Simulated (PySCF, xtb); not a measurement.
Si(F)2(Me)2 (C2H6F2Si), SMILES C[Si](C)(F)F.

Harmonic wavenumbers (cm⁻¹) from GFN2-xTB run with xtb at its own minimum, in rising order: 71, 83, 157, 160, 203, 250, 251, 657, 780, 797, 803, 805, 856, 889, 893, 1382, 1384, 1468, 1471, 1472, 1474, 3034, 3037, 3046, 3049, 3051, 3053.

**Question.** What does PBE-D3(BJ)/def2-SVP (PySCF 2.14.0) give at its own minimum? (An estimate is asked for; the answer gives what the named calculation found.)

**Answer.** 123, 138, 184, 195, 235, 301, 307, 623, 673, 719, 763, 777, 803, 890, 935, 1229, 1230, 1372, 1375, 1383, 1385, 2982, 2983, 3081, 3083, 3087, 3087. Paired by order, the mean absolute difference is 60 cm⁻¹ and the zero-point energies are 49.4 and 48.5 kcal/mol.
